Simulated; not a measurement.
Species: Nd I. Configuration: [Xe] 4f4 6s2 (the NIST ground configuration).

Calculated with a radial shooting solver on a logarithmic mesh with Libxc functionals: scalar-relativistic Kohn-Sham, B86b exchange with PBE correlation, spin-polarised, spherical densities, finite nucleus; open shells are filled with parallel spins first (spin-orbit coupling, left out, can overturn this in heavy ions); Fermi nuclear charge, rms radius 4.9123 fm.

Energy parts (eV):
total: -261894.97
kinetic: 278711.08
electron-nucleus: -636047.23
Hartree: 101513.58
exchange-correlation: -6072.40

Orbitals (lengths in bohr, moments of r in powers of bohr):
| orbital | occ. | eigenvalue (eV) | <r^4> | <r> | <1/r> | <r^2> |
|---|---|---|---|---|---|---|
| 1s up | 1 | -43401.69 | 1.526e-06 | 0.02363 | 66.04 | 0.0007599 |
| 1s down | 1 | -43401.69 | 1.526e-06 | 0.02363 | 66.04 | 0.0007599 |
| 2s up | 1 | -7019.546 | 0.0002487 | 0.1010 | 15.26 | 0.01203 |
| 2s down | 1 | -7019.539 | 0.0002487 | 0.1010 | 15.26 | 0.01203 |
| 2p up | 3 | -6275.275 | 0.0001831 | 0.08879 | 14.39 | 0.009623 |
| 2p down | 3 | -6275.271 | 0.0001831 | 0.08879 | 14.39 | 0.009623 |
| 3s up | 1 | -1522.946 | 0.009930 | 0.2664 | 5.561 | 0.08105 |
| 3s down | 1 | -1521.904 | 0.009910 | 0.2662 | 5.564 | 0.08097 |
| 3p up | 3 | -1288.170 | 0.01038 | 0.2645 | 5.255 | 0.08110 |
| 3p down | 3 | -1287.133 | 0.01035 | 0.2644 | 5.258 | 0.08101 |
| 3d up | 5 | -962.2850 | 0.008493 | 0.2418 | 4.986 | 0.06884 |
| 3d down | 5 | -961.4843 | 0.008462 | 0.2416 | 4.989 | 0.06873 |
| 4s up | 1 | -303.7164 | 0.2522 | 0.6075 | 2.326 | 0.4164 |
| 4s down | 1 | -300.8470 | 0.2519 | 0.6072 | 2.326 | 0.4160 |
| 4p up | 3 | -226.8511 | 0.3316 | 0.6434 | 2.142 | 0.4706 |
| 4p down | 3 | -223.9588 | 0.3313 | 0.6431 | 2.143 | 0.4703 |
| 4d up | 5 | -117.5682 | 0.5508 | 0.7073 | 1.872 | 0.5806 |
| 4d down | 5 | -114.6530 | 0.5532 | 0.7074 | 1.872 | 0.5810 |
| 4f up | 4 | -2.5628 | 11.77 | 1.102 | 1.253 | 1.710 |
| 4f down | 0 | -0.0990 | 85.77 | 1.268 | 1.189 | 2.749 |
| 5s up | 1 | -41.1126 | 8.719 | 1.468 | 0.9011 | 2.423 |
| 5s down | 1 | -39.2663 | 9.154 | 1.484 | 0.8894 | 2.478 |
| 5p up | 3 | -22.5943 | 17.73 | 1.720 | 0.7595 | 3.363 |
| 5p down | 3 | -21.1838 | 19.12 | 1.748 | 0.7454 | 3.478 |
| 5d up | 0 | -2.1053 | 367.5 | 3.226 | 0.4168 | 12.92 |
| 5d down | 0 | -1.6491 | 540.3 | 3.508 | 0.3858 | 15.44 |
| 6s up | 1 | -3.5913 | 749.2 | 4.389 | 0.2853 | 21.85 |
| 6s down | 1 | -3.4019 | 830.6 | 4.501 | 0.2775 | 22.98 |
| 6p up | 0 | -1.2653 | 2948 | 6.047 | 0.2054 | 42.01 |
| 6p down | 0 | -1.1946 | 3318 | 6.222 | 0.1995 | 44.51 |

The highest occupied level is 4f up at -2.563 eV. The density falls to 0.001 e/bohr^3 at r = 5.36 bohr.

The run behind this took 0.4 s (wall time) on one thread (processor not recorded).
